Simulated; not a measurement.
Values are calculated unless marked as measured or tabulated.
The praseodymium ion Pr4+, configuration [Xe] 4f1 (the NIST ground configuration).

Code: a radial shooting solver on a logarithmic mesh with Libxc functionals. Model: scalar-relativistic Kohn-Sham, MS2 meta-GGA, spin-polarised, spherical densities, finite nucleus; open shells are filled with parallel spins first (spin-orbit coupling, left out, can overturn this in heavy ions); meta-GGA in the generalised Kohn-Sham scheme; Fermi nuclear charge, rms radius 4.8919 fm.

Energy parts (eV):
| part | energy |
|---|---|
| total | -251265.79 |
| kinetic | 266868.73 |
| electron-nucleus | -606835.68 |
| Hartree | 94512.47 |
| exchange-correlation | -5811.31 |

Orbitals (lengths in bohr, moments of r in powers of bohr):
orbital  occ.  eigenvalue (eV)      <r^2>
1s up       1        -41901.14  0.0007891
1s down     1        -41901.14  0.0007891
2s up       1        -6791.657    0.01252
2s down     1        -6791.649    0.01252
2p up       3        -6076.692    0.01001
2p down     3        -6076.686    0.01001
3s up       1        -1513.084    0.08442
3s down     1        -1512.859    0.08439
3p up       3        -1285.404    0.08464
3p down     3        -1285.135    0.08460
3d up       5        -967.3531    0.07226
3d down     5        -967.0880    0.07221
4s up       1        -344.4014     0.4317
4s down     1        -343.7367     0.4316
4p up       3        -269.3573     0.4859
4p down     3        -268.5948     0.4857
4d up       5        -162.0670     0.5935
4d down     5        -161.1176     0.5937
4f up       1         -48.3044      1.078
4f down     0         -47.2174      1.093
5s up       1         -81.8078      2.298
5s down     1         -81.4171      2.319
5p up       3         -61.9712      2.888
5p down     3         -61.6643      2.908
5d up       0         -35.5009      4.840
5d down     0         -35.1473      4.878
6s up       0         -28.8482      10.72
6s down     0         -28.4892      10.94

The highest occupied level is 4f up at -48.304 eV. For comparison, the ionisation energy in NIST's Atomic Spectra Database is 57.53 eV (semi-empirical). In exact Kohn-Sham theory the highest level is minus the ionisation energy, but local and semilocal functionals leave it too shallow, through self-interaction and a potential that decays too fast; potentials with the right tail come closer. The density falls to 0.001 e/bohr^3 at r = 3.25 bohr.

Cost: the run behind this needed 0.19 s (wall time) on one thread of Arm Neoverse V2. The host was shared with other jobs, which can slow a run.
